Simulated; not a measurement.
Relaxation of WCl5 (intended: SMILES [Cl][W]([Cl])([Cl])([Cl])[Cl]; every atom displaced at random, sigma 0.30 A). Method: B3LYP (VWN5)/def2-TZVP with def2 ECPs, unrestricted.

Input:
```yaml
crystal:
  periodic: [false, false, false]
  atoms:
    - { symbol: W, position_ang: [-0.4034, 0.1018, 0.0081] }
    - { symbol: Cl, position_ang: [2.2158, -0.4974, -1.3601] }
    - { symbol: Cl, position_ang: [0.7439, -1.1169, 1.7882] }
    - { symbol: Cl, position_ang: [-1.0166, 0.7472, -1.388] }
    - { symbol: Cl, position_ang: [-1.6388, -1.0543, 0.0437] }
    - { symbol: Cl, position_ang: [0.0991, 1.8196, 0.908] }
basis:
  gaussian: { orbitals: def2-TZVP }
hamiltonian:
  xc: b3lyp5
magnetization:
  spin_polarized: true
  initial_magnetization: 1
relax:
  f_tol: 0.004
  max_steps: 150
  escape_saddle: false
```

Output:

```
[...]
these checks for a lower state are left out or cut short: starts, cluster_reference, orbital_swaps, neighbouring_geometries, increment
integrals: 0.25 GiB planned
1708 factors; their error is unknown
mean field: 2.80 GiB planned
mean field -64439.32238933 eV, -2368.1014192663 hartree, gradient 3.9e-6 eV, S^2 0.754779; 0 other end points of the search recorded, 0 dependent functions left out
the calculation of the forces begins
reference -64439.32269622 eV, -2368.1014305443 hartree; 50, 49 occupied and 175, 176 virtual orbitals, 1708 factors
relax step   8: F+E_penalty+E_count = -64439.32238933 eV  Δ(F+E_penalty+E_count) = -1.242e-3 eV  max|allowed force component| = 3.249e-2 eV/Å  Δτ_max = 0.0216 Å  (69 SCF iters, accepted)
these checks for a lower state are left out or cut short: starts, cluster_reference, orbital_swaps, neighbouring_geometries, increment
integrals: 0.25 GiB planned
1708 factors; their error is unknown
mean field: 2.80 GiB planned
mean field evaluation 160: about -64439.1683 eV, gradient 3.9e0 eV
mean field -64439.32281931 eV, -2368.1014350679 hartree, gradient 2.9e-6 eV, S^2 0.754780; 0 other end points of the search recorded, 0 dependent functions left out
the calculation of the forces begins
reference -64439.32312620 eV, -2368.1014463457 hartree; 50, 49 occupied and 175, 176 virtual orbitals, 1708 factors
relax step   9: F+E_penalty+E_count = -64439.32281931 eV  Δ(F+E_penalty+E_count) = -4.300e-4 eV  max|allowed force component| = 2.275e-2 eV/Å  Δτ_max = 0.0212 Å  (69 SCF iters, accepted)
these checks for a lower state are left out or cut short: starts, cluster_reference, orbital_swaps, neighbouring_geometries, increment
integrals: 0.25 GiB planned
1708 factors; their error is unknown
mean field: 2.80 GiB planned
mean field -64439.32287891 eV, -2368.1014372580 hartree, gradient 8.9e-8 eV, S^2 0.754786; 0 other end points of the search recorded, 0 dependent functions left out
the calculation of the forces begins
reference -64439.32318572 eV, -2368.1014485331 hartree; 50, 49 occupied and 175, 176 virtual orbitals, 1708 factors
relax step  10: F+E_penalty+E_count = -64439.32287891 eV  Δ(F+E_penalty+E_count) = -5.960e-5 eV  max|allowed force component| = 6.275e-2 eV/Å  Δτ_max = 0.0115 Å  (114 SCF iters, accepted)
these checks for a lower state are left out or cut short: starts, cluster_reference, orbital_swaps, neighbouring_geometries, increment
integrals: 0.25 GiB planned
1708 factors; their error is unknown
mean field: 2.80 GiB planned
mean field evaluation 192: about -64439.1595 eV, gradient 7.5e0 eV
mean field -64439.32228139 eV, -2368.1014152998 hartree, gradient 5.7e-6 eV, S^2 0.754826; 0 other end points of the search recorded, 0 dependent functions left out
the calculation of the forces begins
reference -64439.32258804 eV, -2368.1014265689 hartree; 50, 49 occupied and 175, 176 virtual orbitals, 1708 factors
relax step  11: F+E_penalty+E_count = -64439.32228139 eV  Δ(F+E_penalty+E_count) = +5.975e-4 eV  max|allowed force component| = 1.102e-1 eV/Å  Δτ_max = 0.0310 Å  (68 SCF iters, rejected (line search))
these checks for a lower state are left out or cut short: starts, cluster_reference, orbital_swaps, neighbouring_geometries, increment
integrals: 0.25 GiB planned
1708 factors; their error is unknown
mean field: 2.80 GiB planned
mean field -64439.32314742 eV, -2368.1014471257 hartree, gradient 8.8e-6 eV, S^2 0.754796; 0 other end points of the search recorded, 0 dependent functions left out
the calculation of the forces begins
reference -64439.32345422 eV, -2368.1014584002 hartree; 50, 49 occupied and 175, 176 virtual orbitals, 1708 factors
relax step  12: F+E_penalty+E_count = -64439.32314742 eV  Δ(F+E_penalty+E_count) = -2.685e-4 eV  max|allowed force component| = 1.393e-2 eV/Å  Δτ_max = 0.0092 Å  (68 SCF iters, accepted)
these checks for a lower state are left out or cut short: starts, cluster_reference, orbital_swaps, neighbouring_geometries, increment
integrals: 0.25 GiB planned
1708 factors; their error is unknown
mean field: 2.80 GiB planned
mean field evaluation 224: about -64439.3233 eV, gradient 6.2e-3 eV
mean field -64439.32327042 eV, -2368.1014516459 hartree, gradient 4.5e-6 eV, S^2 0.754846; 0 other end points of the search recorded, 0 dependent functions left out
the calculation of the forces begins
reference -64439.32357725 eV, -2368.1014629217 hartree; 50, 49 occupied and 175, 176 virtual orbitals, 1708 factors
relax step  13: F+E_penalty+E_count = -64439.32327042 eV  Δ(F+E_penalty+E_count) = -1.230e-4 eV  max|allowed force component| = 4.350e-2 eV/Å  Δτ_max = 0.0322 Å  (73 SCF iters, accepted)
these checks for a lower state are left out or cut short: starts, cluster_reference, orbital_swaps, neighbouring_geometries, increment
integrals: 0.25 GiB planned
1708 factors; their error is unknown
mean field: 2.80 GiB planned
mean field -64439.32312700 eV, -2368.1014463754 hartree, gradient 1.8e-7 eV, S^2 0.754842; 0 other end points of the search recorded, 0 dependent functions left out
the calculation of the forces begins
reference -64439.32343378 eV, -2368.1014576491 hartree; 50, 49 occupied and 175, 176 virtual orbitals, 1708 factors
relax step  14: F+E_penalty+E_count = -64439.32312700 eV  Δ(F+E_penalty+E_count) = +1.434e-4 eV  max|allowed force component| = 8.529e-2 eV/Å  Δτ_max = 0.0227 Å  (117 SCF iters, rejected (line search))
these checks for a lower state are left out or cut short: starts, cluster_reference, orbital_swaps, neighbouring_geometries, increment
integrals: 0.25 GiB planned
1708 factors; their error is unknown
mean field: 2.80 GiB planned
mean field evaluation 256: about -64439.3234 eV, gradient 1.0e-3 eV
mean field -64439.32338296 eV, -2368.1014557817 hartree, gradient 1.5e-7 eV, S^2 0.754837; 0 other end points of the search recorded, 0 dependent functions left out
the calculation of the forces begins
reference -64439.32368973 eV, -2368.1014670551 hartree; 50, 49 occupied and 175, 176 virtual orbitals, 1708 factors
relax step  15: F+E_penalty+E_count = -64439.32338296 eV  Δ(F+E_penalty+E_count) = -1.125e-4 eV  max|allowed force component| = 1.689e-2 eV/Å  Δτ_max = 0.0110 Å  (118 SCF iters, accepted)
these checks for a lower state are left out or cut short: starts, cluster_reference, orbital_swaps, neighbouring_geometries, increment
integrals: 0.25 GiB planned
1708 factors; their error is unknown
mean field: 2.80 GiB planned
mean field -64439.32348801 eV, -2368.1014596422 hartree, gradient 8.8e-6 eV, S^2 0.754841; 0 other end points of the search recorded, 0 dependent functions left out
the calculation of the forces begins
reference -64439.32379480 eV, -2368.1014709163 hartree; 50, 49 occupied and 175, 176 virtual orbitals, 1708 factors
relax step  16: F+E_penalty+E_count = -64439.32348801 eV  Δ(F+E_penalty+E_count) = -1.051e-4 eV  max|allowed force component| = 5.248e-3 eV/Å  Δτ_max = 0.0045 Å  (68 SCF iters, accepted)
these checks for a lower state are left out or cut short: starts, cluster_reference, orbital_swaps, neighbouring_geometries, increment
integrals: 0.25 GiB planned
1708 factors; their error is unknown
mean field: 2.80 GiB planned
mean field evaluation 288: about -64439.3235 eV, gradient 1.4e-5 eV
mean field -64439.32348907 eV, -2368.1014596813 hartree, gradient 2.2e-7 eV, S^2 0.754844; 0 other end points of the search recorded, 0 dependent functions left out
the calculation of the forces begins
reference -64439.32379586 eV, -2368.1014709554 hartree; 50, 49 occupied and 175, 176 virtual orbitals, 1708 factors
relax step  17: F+E_penalty+E_count = -64439.32348907 eV  Δ(F+E_penalty+E_count) = -1.062e-6 eV  max|allowed force component| = 3.579e-3 eV/Å  Δτ_max = 0.0014 Å  (115 SCF iters, accepted)
integrals: 0.25 GiB planned
1708 factors; their error is unknown
mean field: 2.80 GiB planned
mean field evaluation 320: about -64439.2971 eV, gradient 9.4e-2 eV
mean field -64439.32348907 eV, -2368.1014596813 hartree, gradient 2.2e-7 eV, S^2 0.754844; 8 other end points of the search recorded, 0 dependent functions left out
the calculation of the forces begins
reference -64439.32379586 eV, -2368.1014709554 hartree; 50, 49 occupied and 175, 176 virtual orbitals, 1708 factors
Total energy: -64439.32379586 eV, -2368.1014709554 hartree
Atom 0 at    -0.000181     0.035051     0.020180 Å, force     0.000154    -0.003579    -0.002413 eV/Å
Atom 1 at     1.747410    -0.640544    -1.250103 Å, force     0.000502     0.001361     0.000354 eV/Å
Atom 2 at     0.935936    -1.063770     1.852598 Å, force    -0.001214     0.002379    -0.002165 eV/Å
Atom 3 at    -0.936528     1.061590    -1.853598 Å, force     0.001576    -0.000959     0.003077 eV/Å
Atom 4 at    -1.762533    -1.383312     0.097206 Å, force    -0.000887     0.001069     0.000989 eV/Å
Atom 5 at     0.015895     1.990985     1.133617 Å, force    -0.000131    -0.000271     0.000159 eV/Å
Dipole moment:    -0.000298     0.110222     0.063392 e Å
```

Vibrations at the relaxed geometry, end of the output:

```
mean field -64439.32345984 eV, -2368.1014586070 hartree, gradient 4.3e-6 eV, S^2 0.754839; 0 other end points of the search recorded, 0 dependent functions left out
the calculation of the forces begins
reference -64439.32376717 eV, -2368.1014699011 hartree; 50, 49 occupied and 175, 176 virtual orbitals, 1708 factors
Total energy: -64439.32378628 eV, -2368.1014706035 hartree
Atom 0 at    -0.000181     0.035051     0.020180 Å, force     0.000249    -0.003091    -0.002205 eV/Å
Atom 1 at     1.747410    -0.640544    -1.250103 Å, force     0.000280     0.001400     0.000491 eV/Å
Atom 2 at     0.935936    -1.063770     1.852598 Å, force    -0.001172     0.002122    -0.002178 eV/Å
Atom 3 at    -0.936528     1.061590    -1.853598 Å, force     0.001538    -0.001086     0.002899 eV/Å
Atom 4 at    -1.762533    -1.383312     0.097206 Å, force    -0.000744     0.001137     0.000974 eV/Å
Atom 5 at     0.015895     1.990985     1.133617 Å, force    -0.000151    -0.000482     0.000020 eV/Å
Dipole moment:    -0.000295     0.110227     0.063394 e Å
Vibrations: 37.03 60.49 115.60 138.37 164.04 165.93 181.02 325.39 352.92 378.85 399.86 409.16 cm⁻¹, zero-point energy 0.169155 eV
```

Outcome: the intended bonds are there; minimum. Spin–orbit coupling is left out, which matters for heavy atoms. The multiplicity was held at 2; other spin states were not compared, and one may lie lower. <S²> = 0.75. Bonds are judged by distance (1.2 times the sum of covalent radii, 1.32 for bridging hydrogen, 1.5 where pieces are held stiffly; atoms across a flat four-ring of two O, N, S or halogen bridges, and doubly bridged s-block atoms, are not joined).
